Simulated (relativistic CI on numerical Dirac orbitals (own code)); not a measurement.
**Energy levels of Cn106+**

Computed by Dirac-Coulomb-Breit CI, KLI orbitals optimised for each configuration, model QED (radiative potential, 1s self-energy scaled to tabulated hydrogen-like ionisation energies up to Z = 110 and extrapolated), unscaled Slater integrals (own radial code, finite nucleus).

CI space (outside the closed core 1s2): 2s2 2p2, 2s 2p3, 2p4, 2s2 2p 3s, 2s2 2p 3p, 2s2 2p 3d, 2p3 3s, 2s 2p2 3s, 2p3 3p, 2p3 3d, 2s2 2p 4s, 2s 2p2 3p, 2s2 2p 4p, 2s2 3s2, 2s2 2p 4d, 2s2 2p 4f. Levels of other configurations are missing.

The lowest level is 2s2 2p2 3P_0, with 67 % of that term; Hund's rules for 2s2 2p2 give 3P with J = 0, in agreement.

| No. | Configuration | Term | J | E (eV) | % | Landé g | jj configuration (%) |
| --- | --- | --- | --- | --- | --- | --- | --- |
| 1 | 2s2 2p2 | 3P | 0 | 0.0 | 67 |  | 2p1/2^2 (100) |
| 2 | 2s2 2p2 | 3P | 1 | 11228.9 | 100 | 1.427 | 2p1/2 2p3/2 (100) |
| 3 | 2s2 2p2 | 1D | 2 | 11237.6 | 66 | 1.067 | 2p1/2 2p3/2 (100) |
| 4 | 2s 2p3 | 3P° | 2 | 11784.8 | 50 | 1.406 | 2s 2p3/2 (100) |
| 5 | 2s 2p3 | 1P° | 1 | 11952.5 | 33 | 1.088 | 2s 2p3/2 (100) |
| 6 | 2s2 2p2 | 3P | 2 | 22602.6 | 66 | 1.245 | 2p3/2^2 (99) |
| 7 | 2s2 2p2 | 1S | 0 | 22723.6 | 66 |  | 2p3/2^2 (99) |
| 8 | 2s 2p3 | 5S° | 2 | 23000.5 | 51 | 1.500 | 2s 2p1/2 2p3/2^2 (100) |
| 9 | 2s 2p3 | 3D° | 3 | 23035.6 | 100 | 1.228 | 2s 2p1/2 2p3/2^2 (100) |
| 10 | 2s 2p3 | 3P° | 0 | 23198.1 | 100 |  | 2s 2p1/2 2p3/2^2 (100) |
| 11 | 2s 2p3 | 1D° | 2 | 23230.2 | 74 | 0.984 | 2s 2p1/2 2p3/2^2 (100) |
| 12 | 2s 2p3 | 3S° | 1 | 23233.9 | 51 | 1.265 | 2s 2p1/2 2p3/2^2 (100) |
| 13 | 2s 2p3 | 3P° | 1 | 23237.5 | 61 | 1.201 | 2s 2p1/2 2p3/2^2 (100) |
| 14 | 2p4 | 3P | 2 | 23821.9 | 66 | 1.248 | 2p3/2^2 (99) |
| 15 | 2p4 | 1S | 0 | 23944.6 | 66 |  | 2p3/2^2 (99) |
| 16 | 2s2 2p 3s | 3P° | 0 | 30505.5 | 100 |  | 2p1/2 3s (100) |
| 17 | 2s2 2p 3s | 3P° | 1 | 30506.7 | 67 | 1.234 | 2p1/2 3s (100) |
| 18 | 2s2 2p 3p | 3D | 1 | 30647.6 | 74 | 0.567 | 2p1/2 3p1/2 (100) |
| 19 | 2s2 2p 3p | 3P | 0 | 30774.9 | 65 |  | 2p1/2 3p1/2 (98) |
| 20 | 2s 2p2 3s | 5P | 1 | 31035.4 | 38 | 1.910 | 2s 2p1/2^2 3s (100) |
| 21 | 2s 2p2 3s | 3P | 0 | 31132.3 | 66 |  | 2s 2p1/2^2 3s (98) |
| 22 | 2s 2p2 3p | 3P° | 1 | 31201.2 | 33 | 1.242 | 2s 2p1/2^2 3p1/2 (100) |
| 23 | 2s 2p2 3p | 3P° | 0 | 31211.2 | 55 |  | 2s 2p1/2^2 3p1/2 (100) |
| 24 | 2s2 2p 3p | 3D | 2 | 34018.1 | 50 | 1.102 | 2p1/2 3p3/2 (100) |
| 25 | 2s2 2p 3p | 3P | 1 | 34021.8 | 50 | 1.488 | 2p1/2 3p3/2 (100) |
| 26 | 2s2 2p 3d | 3F° | 2 | 34120.4 | 75 | 0.701 | 2p1/2 3d3/2 (100) |
| 27 | 2s2 2p 3d | 3D° | 1 | 34146.7 | 50 | 0.821 | 2p1/2 3d3/2 (100) |
| 28 | 2s 2p3 | 3P° | 2 | 34507.0 | 50 | 1.394 | 2s 2p3/2^3 (100) |
| 29 | 2s 2p2 3p | 3P° | 2 | 34550.6 | 38 | 1.439 | 2s 2p1/2^2 3p3/2 (100) |
| 30 | 2s 2p2 3p | 3D° | 1 | 34568.1 | 28 | 1.149 | 2s 2p1/2^2 3p3/2 (100) |
| 31 | 2s 2p3 | 1P° | 1 | 34674.4 | 34 | 1.096 | 2s 2p3/2^3 (100) |
| 32 | 2s2 2p 3d | 3F° | 3 | 34806.7 | 45 | 1.058 | 2p1/2 3d5/2 (100) |
| 33 | 2s2 2p 3d | 3P° | 2 | 34806.8 | 48 | 1.272 | 2p1/2 3d5/2 (100) |
| 34 | 2p4 | 3P | 1 | 35147.3 | 100 | 1.427 | 2p1/2 2p3/2^3 (100) |
| 35 | 2p4 | 1D | 2 | 35156.2 | 67 | 1.064 | 2p1/2 2p3/2^3 (100) |
| 36 | 2s2 2p 4s | 3P° | 1 | 40710.2 | 67 | 1.247 | 2p1/2 4s (100) |
| 37 | 2s2 2p 4s | 3P° | 0 | 40710.9 | 100 |  | 2p1/2 4s (100) |
| 38 | 2s2 2p 4p | 3D | 1 | 40766.9 | 74 | 0.579 | 2p1/2 4p1/2 (100) |
| 39 | 2s2 2p 4p | 3P | 0 | 40812.7 | 67 |  | 2p1/2 4p1/2 (100) |
| 40 | 2s2 2p 3s | 3P° | 2 | 41926.5 | 98 | 1.420 | 2p3/2 3s (98) |
| 41 | 2s2 2p 3s | 1P° | 1 | 41944.6 | 66 | 1.071 | 2p3/2 3s (99) |
| 42 | 2s2 2p 3p | 3D | 2 | 42105.7 | 39 | 1.094 | 2p3/2 3p1/2 (79) |
| 43 | 2s2 2p 3p | 3P | 1 | 42111.6 | 43 | 1.416 | 2p3/2 3p1/2 (85) |
| 44 | 2s2 2p 4p | 3P | 1 | 42150.0 | 42 | 1.497 | 2p1/2 4p3/2 (85) |
| 45 | 2s2 2p 4p | 3D | 2 | 42152.9 | 40 | 1.112 | 2p1/2 4p3/2 (80) |

Energies count from the lowest computed level; ° marks odd parity. Filled j subshells are mostly left out of the jj labels.

The mean weight of the leading LS term, summed over parents, in these 45 levels is 62 %, and that of the leading jj configuration (from the same eigenvectors) 98 %, so jj coupling describes them better and the LS labels are nominal.

At this charge energies of transitions that change n are usually good to better than 1 %, and those within a shell (Δn = 0) to a few per cent.

LS names give the leading component of a level, which can be under half, so a name can repeat, a term be missing and a line seem to break the LS rules.

Time and hardware: the calculation behind this took 1.3 s on one thread (processor not recorded).
